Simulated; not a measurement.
Reactions of ClGeH$_{5}$O$_{2}$Si (`O[SiH](Cl)[O][GeH3]`).

Gas-phase electronic energies from the program, PBE0-D4/def2-TZVP geometries. CCSD(T)/CBS is the MP2 limit (def2-TZVPP, def2-QZVPP) plus CCSD(T) − MP2 in def2-TZVPP, frozen cores. This one scheme is used for every species. For Ga, Ge outer-core shells are correlated without core-valence functions, which leaves a few kJ/mol of doubt a bond. Scalar relativity is left out up to krypton. One conformer a species, not always the lowest.

(1) Order these by ΔE at CCSD(T)/CBS, lowest first. (Best estimate.)
A. `O[SiH](Cl)[O][GeH3]` + `N[SiH](O)F` → `O[Si@H](F)N[Si@H](O)Cl` + `[OH][GeH3]`
B. `O[SiH](Cl)[O][GeH3]` + `CCS` → `S[CH2][GeH3]` + `CO[SiH](O)Cl`
C. `O[SiH](Cl)[O][GeH3]` + `O[SiH2][SiH3]` → `O[SiH2][SiH](O)Cl` + `[SiH3][O][GeH3]`
D. `O[SiH](Cl)[O][GeH3]` + H₂S → `O[SiH](S)Cl` + `[OH][GeH3]`
E. `O[SiH](Cl)[O][GeH3]` + `C[SiH2]N` → `N[SiH](O)Cl` + `C[SiH2][O][GeH3]`
F. `O[SiH](Cl)[O][GeH3]` + `[CH3][GaH][Cl]` → `[Cl][GaH][GeH3]` + `CO[SiH](O)Cl`
G. `O[SiH](Cl)[O][GeH3]` + `CB(C)Cl` → `C[B](Cl)[GeH3]` + `CO[SiH](O)Cl`

Largest T1 diagnostic: 0.012, for `O[SiH2][SiH3]`.

Answers

(1) E (+2.3 kJ/mol), C (+43.5 kJ/mol), A (+53.4 kJ/mol), D (+74.5 kJ/mol), F (+96.8 kJ/mol), B (+114.2 kJ/mol), G (+154.7 kJ/mol).

Wall-clock times of runs on species here: PBE0-D4/def2-TZVP vibrational analysis (15 runs), 2.9 s to 2.5 min each. They ran on 2 to 4 threads of various AMD EPYC, Arm Neoverse and Intel Xeon processors (where recorded). Some shared hosts; development build.
